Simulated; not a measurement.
Results of a calculation; reference values are marked as such.
The plutonium ion Pu+, 93 electrons, occupied as [Rn] 5f6 7s1 (the NIST ground configuration). Level of theory: Dirac Kohn-Sham, exchange-only B88, spin-unpolarised, spherical densities, point nucleus; open shells fill j = l - 1/2 first (a radial shooting solver on a logarithmic mesh with Libxc functionals).

Normalised radial functions P(r) = r R(r) (large component), r in bohr:

r	5f5/2
0.0005334	0.0000
0.0007345	0.0000
0.001012	0.0000
0.001393	0.0000
0.001903	0.0000
0.002621	0.0000
0.003609	0.0000
0.00497	0.0000
0.006845	0.0000
0.009426	0.0001
0.01298	0.0004
0.01788	0.0012
0.02442	0.0034
0.03363	0.0094
0.04632	0.0248
0.06378	0.0605
0.08784	0.1318
0.121	0.2480
0.1666	0.3826
0.2294	0.4451
0.3134	0.3169
0.4316	-0.0517
0.5944	-0.5236
0.8185	-0.8451
1.127	-0.8739
1.552	-0.6891
2.138	-0.4459
2.944	-0.2457
4.022	-0.1177
5.539	-0.0443
7.627	-0.0118
10.5	-0.0019

5f5/2: eigenvalue -7.137 eV, 1 radial node at r = 0.416 bohr, <r> = 1.42 bohr, 90 % of the charge inside 2.36 bohr.

Timing: the run behind this took 0.26 s of wall time on one thread (processor not recorded).
